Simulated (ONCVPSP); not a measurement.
**Logarithmic derivatives: Th, ONCV**

| Property | Result |
| --- | --- |
| Element | thorium (Th) |
| Generator | ONCVPSP 4.0.1 |
| Type | optimised norm-conserving Vanderbilt (ONCV) |
| Functional | PBE |
| Relativity | scalar-relativistic |
| Frozen core | [Xe] 4f14 5d10 |
| Valence charge | 12 |
| Reference configuration | 6s2 6p6 6d2.5 7s1.5 |
| Partial waves | 6s+7s: rc 2.65 bohr, ncon 4, nbas 7, qcut 4.4 1/bohr, 2 projectors; 6p: rc 2.20 bohr, ncon 4, nbas 7, qcut 3.9 1/bohr, 2 projectors, debl 2.9 Ha; 6d: rc 3.55 bohr, ncon 4, nbas 8, qcut 4.9 1/bohr, 2 projectors, debl 0.3 Ha; f scattering state at 0.37 Ha: rc 3.35 bohr, ncon 5, nbas 8, qcut 3.2 1/bohr, 2 projectors, debl 0.7 Ha |
| Local potential | polynomial inside 1.75 bohr (lpopt 3, dvloc0 2 Ha) |
| Core correction | none |

In the f channel the program set the typed energies aside and used -0.121, 0.579 Ha.

The phase is arctan(r·R′/R) of the radial function R(r), unwrapped; energies in Ha, scanned from -3 to 5 Ha. A pole is an energy at which the radial function vanishes at the test radius. The pseudo phase is shifted by a multiple of π to meet the all-electron one at the reference energy, and phase errors are pseudo minus all-electron; the curves can meet again beyond the range given. Levels narrower than the energy grid can be missing from the lists of poles.

```
channel  radius (bohr)  reference energy (Ha)  poles, all-electron      poles, pseudo  unbroken range about the reference energy with phases within 0.05 rad  phase error 1 Ha above the reference energy (rad)
      s           2.69                  -0.15          -1.56, 2.23  -1.56, 2.12, 3.67                                                              below 2.7                                             -0.002
      p           2.23                  -0.84                 0.06               0.06                                                        the whole range                                             -0.000
      d           3.60                  -0.10           0.15, 2.13   0.15, 2.08, 4.21                                                              below 2.7                                             -0.009
      f           3.39                  -0.12    -0.08, 1.51, 4.09  -0.08, 1.45, 4.35                                                              below 1.8                                             -0.004
```

Note: no bound ghost flagged; GHOST(+) flagged for s at 88.9 eV.

Phases in the d channel:

```tsv
E (Ha)	all-electron	pseudo
-2.98	1.440	1.440
-2.76	1.434	1.434
-2.54	1.427	1.427
-2.32	1.418	1.418
-2.10	1.409	1.409
-1.88	1.397	1.397
-1.66	1.383	1.383
-1.44	1.364	1.364
-1.22	1.338	1.338
-1.00	1.301	1.301
-0.78	1.240	1.240
-0.56	1.111	1.111
-0.34	0.640	0.640
-0.12	-1.053	-1.053
0.10	-1.522	-1.522
0.32	-1.698	-1.698
0.54	-1.882	-1.882
0.76	-2.358	-2.360
0.98	-3.821	-3.829
1.20	-4.373	-4.377
1.42	-4.535	-4.538
1.64	-4.614	-4.618
1.86	-4.664	-4.670
2.08	-4.704	-4.711
2.30	-4.739	-4.752
2.52	-4.776	-4.801
2.74	-4.823	-4.880
2.96	-4.898	-5.108
3.18	-5.068	-6.838
3.40	-5.871	-7.602
3.62	-7.335	-7.734
3.84	-7.614	-7.793
4.06	-7.709	-7.831
4.28	-7.758	-7.863
4.50	-7.790	-7.896
4.72	-7.814	-7.939
4.94	-7.833	-8.012
```

Cost: the ONCVPSP run behind this needed 5.6 s of wall time on one thread (processor not recorded).
